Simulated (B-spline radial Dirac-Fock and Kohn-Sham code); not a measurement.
**Photoelectron lines of Ac⁺ at 547 eV**

System: the Ac⁺ ion, configuration [Rn] 7s2.

Input of the calculation (task.json; shells as n, l, electrons):

```json
{"items": [{
  "Z": 89,
  "q": 1,
  "cfg": [[1, 0, 2], [2, 0, 2], [2, 1, 6], [3, 0, 2], [3, 1, 6], [3, 2, 10], [4, 0, 2], [4, 1, 6], [4, 2, 10], [4, 3, 14], [5, 0, 2], [5, 1, 6], [5, 2, 10], [6, 0, 2], [6, 1, 6], [7, 0, 2]],
  "A": 227,
  "rrms": 5.6697,
  "do": ["binding", "quiet", "photo"],
  "hv": [33.9, 40.7, 41.7, 58.0, 61.5, 89.0, 90.3, 101.0, 231.0, 314.0, 547.0, 1260.0, 1460.0, 1470.0, 2940.0, 3100.0, 6260.0, 6660.0, 9960.0, 10000.0, 30300.0, 64800.0, 93400.0, 158000.0]
}]}
```

Run with: `python xray_run.py task.json out`

Level of theory: the independent-particle Dirac-Slater model, thresholds from Dirac-Fock; an atomic code on a B-spline grid. The asymmetry parameter β is from the dipole term alone. Kinetic energies are from the vacuum level.

| subshell | electrons | binding (eV) | kinetic (eV) | σ (kb) | β |
| --- | --- | --- | --- | --- | --- |
| 4f5/2 | 6 | 331.9 | 215.1 | 1740 | 0.33 |
| 4f7/2 | 8 | 323.3 | 223.7 | 2360 | 0.34 |
| 5s | 2 | 294.0 | 253.0 | 35.2 | 1.38 |
| 5p1/2 | 2 | 233.5 | 313.5 | 24.4 | 0.19 |
| 5p3/2 | 4 | 191.0 | 356.0 | 107 | 0.53 |
| 5d3/2 | 4 | 99.57 | 447.4 | 78.0 | 0.06 |
| 5d5/2 | 6 | 93.36 | 453.6 | 128 | 0.48 |
| 6s | 2 | 55.86 | 491.1 | 8.97 | 1.55 |
| 6p1/2 | 2 | 36.69 | 510.3 | 5.37 | 0.59 |
| 6p3/2 | 4 | 29.48 | 517.5 | 19.6 | 0.79 |
| 7s | 2 | 10.54 | 536.5 | 1.33 | 1.57 |

Branching ratios of the spin-orbit partners (statistical value in brackets): 4f 1.35 (1.33), 5p 4.40 (2.00), 5d 1.64 (1.50), 6p 3.65 (2.00).

Run: 6.5 s of CPU time on 1 thread of Intel(R) Xeon(R) Platinum 8375C CPU @ 2.90GHz (shared host), peak memory 0.50 GiB.
